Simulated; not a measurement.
Reaction (redistribution): `NB[SiH2]N` + `C=C([SiH3])CF` → `C=C([SiH3])BN` + `N[SiH2]CF`

Gas-phase electronic energies from the program, PBE0-D4/def2-TZVP geometries. CCSD(T)/CBS is the MP2 limit (def2-TZVPP, def2-QZVPP) plus CCSD(T) − MP2 in def2-TZVPP, frozen cores. Functionals use def2-TZVPP. B3LYP here is the variant with VWN-RPA as its local correlation; programs differ in this. One conformer a species, not always the lowest.

| level | ΔE (kJ/mol) | difference from CCSD(T)/CBS |
| --- | --- | --- |
| PBE-D4 | -44.2 | 7.2 |
| r2SCAN-D4 | -50.0 | 1.4 |
| PBE0-D4 | -45.9 | 5.5 |
| B3LYP-D4 | -53.0 | -1.6 |
| ωB97M-V | -54.4 | -3.0 |
| B2PLYP | -52.4 | -1.0 |
| PBE | -42.6 | 8.8 |
| r2SCAN | -49.6 | 1.8 |
| HF/def2-TZVPP | -55.1 | -3.7 |
| MP2/def2-TZVPP | -54.9 | -3.5 |
| CCSD/def2-TZVPP | -49.7 | 1.7 |
| CCSD(T)/def2-TZVPP | -49.5 | 1.9 |
| HF/def2-QZVPP | -55.6 | -4.2 |
| MP2/def2-QZVPP | -56.2 | -4.8 |
| SCS-MP2/def2-QZVPP | -54.8 | -3.4 |
| CCSD/CBS(def2) | -51.6 | -0.2 |
| CCSD(T)/CBS | -51.4 | 0 |

Largest T1 diagnostic among the species: 0.013.

CCSD(T)/CBS has its own doubt, a few kJ/mol and more with outer-core shells, so smaller differences from it don't rank the levels.

Wall-clock times of runs on species here (10 to 13 atoms): PBE-D4/def2-TZVPP single point (4 runs), 2.6 to 2.9 s each; CCSD(T)/def2-TZVPP single point (4 runs), 1.7 to 5.9 min each. They ran on 2 to 4 threads of Arm Neoverse V1 or Arm Neoverse V2. The hosts were shared, so the times are rough. The program was a development build.
